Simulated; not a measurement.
## What each rung costs, and what it gives

Saddle point of CH7BO3, singlet (BH₃O₂ ([OH][BH][OH]) + CH₄O ([CH3][OH]) → CH₅BO₃ ([CH3][O][B]([OH])[OH]) + H₂; bonds formed: B1–O6, H2–H5; bonds broken: B1–H2, H5–O6), PBE0-D4/def2-TZVP structure:

```xyz
12
angstrom
B -0.5545 -0.7050 0.1728
H -0.1085 -1.5572 -0.8905
O -0.7893 -1.4391 1.3228
O -1.5654 0.1189 -0.2883
H 0.6693 -0.8528 -0.7001
O 0.8626 -0.0095 0.1235
C 0.9522 1.3434 -0.3120
H -0.0203 -1.9109 1.6444
H -2.3875 -0.0596 0.1720
H 0.3782 1.5037 -1.2269
H 0.5589 1.9971 0.4664
H 2.0042 1.5711 -0.4840
```

Barriers are electronic and count from the start structure reached by relaxing down the imaginary mode.

Basis: as named in each row; cores frozen in the correlated methods. B3LYP uses VWN-RPA correlation. Extrapolation: Hartree–Fock as exp(−7.88 √X), correlation as X^−2.97.

Times are rough, for one single point on 8 threads of a shared host (Intel Xeon Platinum 8259CL).

The estimate by CCSD(T) at an estimated basis limit (MP2 extrapolated from triple and quadruple zeta, plus CCSD(T) − MP2 in triple zeta) is 34.72 kcal/mol.

```tsv
method	basis	time (s)	barrier (kcal/mol)	method less estimate
HF	STO-3G	under 1	61.45	26.73
PBE-D4	STO-3G	under 1	29.89	-4.83
SPW92	def2-SVP	under 1	11.94	-22.78
B3LYP-D4	6-31G	under 1	34.23	-0.48
PBE-D4	def2-SVP	under 1	22.39	-12.33
PBE0-D4	def2-SVP	under 1	26.15	-8.56
SPW92	def2-TZVPP	1	18.08	-16.64
PBE-D4	def2-TZVPP	2	27.79	-6.93
BLYP-D4	def2-TZVPP	2	32.60	-2.12
B3LYP-D4	def2-TZVPP	2	34.42	-0.30
PBE0-D4	def2-TZVPP	2	30.61	-4.11
BHLYP-D4	def2-TZVPP	2	37.97	3.25
r2SCAN-D4	def2-TZVPP	2	28.67	-6.05
wB97M-V	def2-SVP	3	27.28	-7.44
CAM-B3LYP-D4	def2-TZVPP	3	34.15	-0.57
r2SCAN0-D4	def2-TZVPP	3	30.96	-3.76
RPA on PBE	def2-TZVPP	3	34.54	-0.18
B2PLYP	def2-TZVPP	4	35.45	0.73
PBE-QIDH	def2-TZVPP	4	32.48	-2.24
CCSD(T)	def2-SVP	4	33.13	-1.59
wB97M-V	def2-TZVPP	4	32.78	-1.94
wB97X-V	def2-TZVPP	4	33.44	-1.28
B97M-V	def2-TZVPP	5	31.77	-2.95
MP2	def2-QZVPP	15	32.89	-1.83
CCSD(T)	def2-TZVPP	63	34.13	-0.59
```

All methods are single points on the PBE0-D4 structures.

The T1 diagnostic stays at or below 0.013.

The step is the kind of ligand exchange by which a precursor binds to a hydroxyl group, or is hydrolysed, in atomic layer deposition of oxides.

Labels in which every atom is bracketed show which atoms are joined, not bond orders.
